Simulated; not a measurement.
Species: Nb. Configuration: [Kr] 4d5 (not the ground configuration). Calculated with a radial shooting solver on a logarithmic mesh with Libxc functionals: scalar-relativistic Kohn-Sham, SCAN, spin-unpolarised, spherical densities, finite nucleus; meta-GGA in the generalised Kohn-Sham scheme; Fermi nuclear charge, rms radius 4.324 fm.

Local quantities along the radius. ELF = 1/(1 + alpha^2) is the electron localisation function; alpha = (tau - tau_W)/tau_unif compares the Pauli kinetic energy density with that of the uniform gas; 4 pi r^2 rho is in e/bohr. tau is taken from the large components.

r (bohr),ELF,alpha,4 pi r^2 rho
0.001868,1.000,0.02142,2.342
0.002492,1.000,0.02222,3.855
0.003297,0.999,0.02378,6.156
0.004398,0.999,0.02653,9.745
0.005819,0.999,0.03094,14.80
0.007699,0.999,0.03826,21.65
0.01027,0.997,0.05142,30.41
0.01359,0.994,0.07543,39.65
0.01812,0.984,0.1266,47.76
0.02398,0.945,0.2405,51.63
0.03198,0.783,0.5269,49.94
0.04231,0.452,1.102,45.20
0.05643,0.306,1.504,44.13
0.07467,0.477,1.047,51.75
0.09959,0.732,0.6051,62.28
0.1318,0.753,0.5734,60.88
0.1758,0.449,1.108,46.30
0.2325,0.289,1.569,39.00
0.3077,0.603,0.8117,45.87
0.4104,0.780,0.5314,45.08
0.543,0.623,0.7777,27.23
0.7242,0.195,2.034,12.46
0.9582,0.448,1.109,10.35
1.278,0.763,0.5569,9.480
1.691,0.584,0.8437,5.644
2.255,0.248,1.739,2.462
2.984,0.110,2.848,1.071
3.98,0.063,3.873,0.4633
5.266,0.027,6.043,0.1724
7.024,0.007,12.30,0.04432
9.294,0.001,33.53,0.007439

On this mesh the ELF has minima near r = 0.056, 0.23, 0.72 bohr, which separate the shells, and maxima near 0.11 (0.77), 0.41 (0.78), 1.3 (0.76).

Timing: the run behind this took 0.14 s on one thread (processor not recorded).
